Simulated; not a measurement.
Results of a calculation; reference values are marked as such.
All-electron atom: neutral mendelevium in [Rn] 5f13 7s2.

Code: a radial shooting solver on a logarithmic mesh with Libxc functionals. Model: scalar-relativistic Kohn-Sham, PBE, spin-unpolarised, spherical densities, finite nucleus; Fermi nuclear charge, rms radius 5.89 fm (estimated from 0.836 A^(1/3) + 0.57 fm).

Energy parts (hartree):
part                       energy
total                 -35608.4112
kinetic                43749.9519
electron-nucleus      -91882.1203
Hartree                13084.6622
exchange-correlation    -560.9050

Orbitals (lengths in bohr, moments of r in powers of bohr; r(max) is where P^2 peaks):
| orbital | occ. | eigenvalue (hartree) | <1/r> | r(max) | <r> |
|---|---|---|---|---|---|
| 1s | 2 | -5373.104 | 146.7 | 0.006776 | 0.01181 |
| 2s | 2 | -1042.557 | 34.66 | 0.04154 | 0.04950 |
| 2p | 6 | -834.0994 | 27.27 | 0.03660 | 0.04751 |
| 3s | 2 | -270.7712 | 12.64 | 0.1184 | 0.1281 |
| 3p | 6 | -214.1037 | 10.60 | 0.1237 | 0.1346 |
| 3d | 10 | -171.8461 | 9.713 | 0.1016 | 0.1231 |
| 4s | 2 | -72.50309 | 5.542 | 0.2626 | 0.2748 |
| 4p | 6 | -54.06567 | 4.740 | 0.2854 | 0.3003 |
| 4d | 10 | -37.96085 | 4.273 | 0.2879 | 0.3102 |
| 4f | 14 | -21.77871 | 3.933 | 0.2458 | 0.2995 |
| 5s | 2 | -16.66989 | 2.571 | 0.5332 | 0.5561 |
| 5p | 6 | -10.74038 | 2.176 | 0.5982 | 0.6320 |
| 5d | 10 | -5.20250 | 1.829 | 0.6660 | 0.7293 |
| 6s | 2 | -2.26740 | 1.082 | 1.118 | 1.229 |
| 6p | 6 | -0.92945 | 0.8145 | 1.374 | 1.587 |
| 5f | 13 | -0.19947 | 1.244 | 0.8039 | 1.090 |
| 7s | 2 | -0.14975 | 0.3269 | 3.159 | 3.815 |

The highest occupied level is 7s at -4.075 eV. Summed over all electrons, <r^2> = 86.36 bohr^2, which gives a Langevin (diamagnetic) susceptibility term of -68.4 x 10^-6 cm^3/mol. The electron density at the nucleus is 1.496e+07 e/bohr^3 (large components only). For comparison, the ionisation energy in NIST's Atomic Spectra Database is 6.6 eV (semi-empirical). In exact Kohn-Sham theory the highest level is minus the ionisation energy, but local and semilocal functionals leave it too shallow, through self-interaction and a potential that decays too fast; potentials with the right tail come closer.

Beside tabulated values, note that spin-unpolarised runs miss the spin-polarisation part of the exchange energy of open shells, and scalar-relativistic runs lack spin-orbit coupling.

Timing: the calculation behind this took 0.25 s of wall time on one thread (processor not recorded).
